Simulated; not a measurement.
Start from `C[O][Al]([F])[O][SiH3]` and change one atom or group to get `C[O][Al]([CH3])[F]`.

PBE0-D4/def2-TZVP geometries, multiplicity 1. Each molecule was computed in one conformer, which needn't be the lowest.

| property | `C[O][Al]([F])[O][SiH3]` |
| --- | --- |
| HOMO energy (ωB97M-V/def2-TZVPP) / eV | -10.89 |
| HOMO–LUMO gap (PBE/def2-TZVPP) / eV | 5.20 |
| size of the dipole moment (ωB97M-V/def2-TZVPP) / D | 2.01 |
| LUMO energy (ωB97M-V/def2-TZVPP) / eV | 0.76 |
| LUMO energy (PBE/def2-TZVPP) / eV | -1.73 |
| HOMO energy (PBE0/def2-TZVPP) / eV | -8.47 |

Task: What does the change do to each property? (Estimate.)

Result: The calculation gave: 
```tsv
property	`C[O][Al]([CH3])[F]`	shift
HOMO energy (ωB97M-V/def2-TZVPP) / eV	-10.67	0.22
HOMO–LUMO gap (PBE/def2-TZVPP) / eV	5.71	0.51
size of the dipole moment (ωB97M-V/def2-TZVPP) / D	0.97	-1.04
LUMO energy (ωB97M-V/def2-TZVPP) / eV	1.31	0.55
LUMO energy (PBE/def2-TZVPP) / eV	-0.99	0.74
HOMO energy (PBE0/def2-TZVPP) / eV	-8.24	0.23
```

With PBE0 the HOMO rises by 0.23 eV and the LUMO rises by 0.68 eV, so the gap widens by about 0.45 eV. PBE moves the HOMO by 0.23 eV and ωB97M-V by 0.22 eV. Dipoles are sizes alone; their direction can turn.

Positive LUMOs are unbound, so they and the gaps depend on the basis.

Wall times of runs on species here (11 to 12 atoms): PBE0-D4/def2-TZVPP single point (2 runs), 1.4 to 1.9 s each on 2 to 4 threads, plus one NVIDIA H100 GPU for one of the runs; PBE0-D4/def2-TZVP vibrational analysis, 1.7 min on 4 threads. They ran on AMD EPYC 7R13 or Arm Neoverse V2. The hosts and some GPUs were shared, and the program was a development build.
